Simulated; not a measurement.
Input and output for `O=C=[N][GeH2]` radical.

```yaml
crystal:
  periodic: [false, false, false]
  atoms:
    - {symbol: O, position_ang: [1.357122, -2.072673, 1.314988]}
    - {symbol: C, position_ang: [0.895311, -1.238797, 0.643282]}
    - {symbol: N, position_ang: [0.480127, -0.380200, -0.084302]}
    - {symbol: Ge, position_ang: [-0.969132, 0.657503, -0.505953]}
    - {symbol: H, position_ang: [-0.705024, 1.161326, -1.939308]}
    - {symbol: H, position_ang: [-1.016304, 1.808742, 0.525193]}
basis:
  gaussian: {orbitals: x2c-TZVPPall, fitting: {mean_field: def2-universal-jkfit}, point_charges: [{charge: 0.50, position_ang: [4.175, -0.333, -0.106]}]}
magnetization: {spin_polarized: true, initial_magnetization: 3}
hamiltonian: {xc: {name: PBEsol}, dispersion: d3bj}
```

```sh
$ dft run in.yaml --threads 4 --pin off --events-out ev --progress --plain --max-ram 10444MiB
```

It prints (some lines left out):

```
Functional definition: PBEsol
531 factors; integrals over basis functions are off by at most 1.1e0 eV
mean field evaluation 1: about -61623.0076 eV, gradient 6.5e1 eV
mean field evaluation 2: about -61186.2005 eV, gradient 2.5e2 eV
mean field evaluation 4: about -61613.9100 eV, gradient 8.0e1 eV
mean field evaluation 8: about -61643.7098 eV, gradient 4.9e-1 eV
mean field evaluation 16: about -61642.4733 eV, gradient 7.7e0 eV
mean field evaluation 32: about -61642.5268 eV, gradient 2.0e0 eV
mean field -61643.71183367 eV, -2265.3646262787 hartree, gradient 2.6e-5 eV, S^2 3.753656; 6 other end points of the search recorded, 0 dependent functions left out
reference -61643.71187218 eV, -2265.3646276941 hartree; 29, 26 occupied and 140, 143 virtual orbitals, 531 factors
Total energy: -61643.75576824 eV, -2265.3662408446 hartree
Relativity: scalar
```

Run time 5.5 s (4 threads of an Arm Neoverse V1 on a shared host); peak host memory 0.34 GiB.
